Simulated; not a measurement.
Values are calculated unless marked as measured or tabulated.
Np89+, configuration [He] 2s2.

Code: a radial shooting solver on a logarithmic mesh with Libxc functionals. Model: scalar-relativistic Kohn-Sham, r2SCAN, spin-polarised, spherical densities, finite nucleus; meta-GGA in the generalised Kohn-Sham scheme; Fermi nuclear charge, rms radius 5.7436 fm.

Energy parts (hartree):
total: -12355.7676
kinetic: 16464.1761
electron-nucleus: -28997.3007
Hartree: 272.1651
exchange-correlation: -94.8081

Orbitals (lengths in bohr, moments of r in powers of bohr):
| orbital | occ. | eigenvalue (hartree) | <r^2> |
|---|---|---|---|
| 1s | 2 | -4838.065 | 0.0002519 |
| 2s | 2 | -1220.275 | 0.003527 |

The highest occupied level is 2s at -33205 eV. The density falls to 0.001 e/bohr^3 at r = 0.22 bohr. For comparison, the ionisation energy in NIST's Atomic Spectra Database is 33300 eV (theoretical). In exact Kohn-Sham theory the highest level is minus the ionisation energy; the functional's error, spin-orbit coupling or QED terms that a run lacks, the filling of open shells and the uncertainty of a tabulated value can all part the two. The electron density at the nucleus is 7.262e+06 e/bohr^3 (large components only). Summed over all electrons, <r^2> = 0.007557 bohr^2, which gives a Langevin (diamagnetic) susceptibility term of -0.00599 x 10^-6 cm^3/mol.

Beside tabulated values, note that scalar-relativistic runs lack spin-orbit coupling.

The run behind this took 0.05 s on one thread (processor not recorded).
